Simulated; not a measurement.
The phosphorus ion P3+, configuration [He] 2s1 2p6 3s2 4f1 (not the ground configuration).

Calculated with a radial shooting solver on a logarithmic mesh with Libxc functionals: scalar-relativistic Kohn-Sham, r2SCAN, spin-polarised, spherical densities, finite nucleus; open shells are filled with parallel spins first; meta-GGA in the generalised Kohn-Sham scheme; Fermi nuclear charge, rms radius 3.1889 fm.

Energy parts (hartree):
| part | energy |
|---|---|
| total | -331.77121 |
| kinetic | 332.88990 |
| electron-nucleus | -765.99917 |
| Hartree | 122.06045 |
| exchange-correlation | -20.72239 |

Orbitals (lengths in bohr, moments of r in powers of bohr; <r^-3> diverges for s and p1/2; r(90%) holds 90 % of the orbital's charge):
orbital  occ.  eigenvalue (hartree)   <r^-3>   <1/r>  r(90%)
1s up       1             -80.09801        -   14.66   0.185
1s down     1             -80.01884        -   14.65   0.185
2s up       1              -9.17416        -   2.912   0.786
2s down     0              -8.98097        -   2.904   0.790
2p up       3              -7.32073    67.76   2.797   0.769
2p down     3              -7.15720    68.07   2.797   0.772
3s up       1              -2.09672        -  0.9013    2.25
3s down     1              -2.08589        -  0.9002    2.26
3p up       0              -1.66578    8.348  0.8232    2.46
3p down     0              -1.65204    8.530  0.8301    2.43
3d up       0              -1.08629   0.6475  0.6639    2.88
3d down     0              -1.04738   0.6740  0.6847    2.68
4s up       0              -0.79687        -  0.3861    4.95
4f up       1              -0.42853  0.02944  0.2627    6.31
5f up       0              -0.24364  0.01599  0.1684    11.1

The highest occupied level is 4f up at -11.661 eV. The configuration is held as typed, so some empty levels lie below it. Summed over all electrons, <r^2> = 28.27 bohr^2, which gives a Langevin (diamagnetic) susceptibility term of -22.4 x 10^-6 cm^3/mol. Spin moment in Bohr magnetons: 2. The electron density at the nucleus is 2325 e/bohr^3 (large components only).

Run time: the run behind this took 0.13 s (wall time) on one thread (processor not recorded).
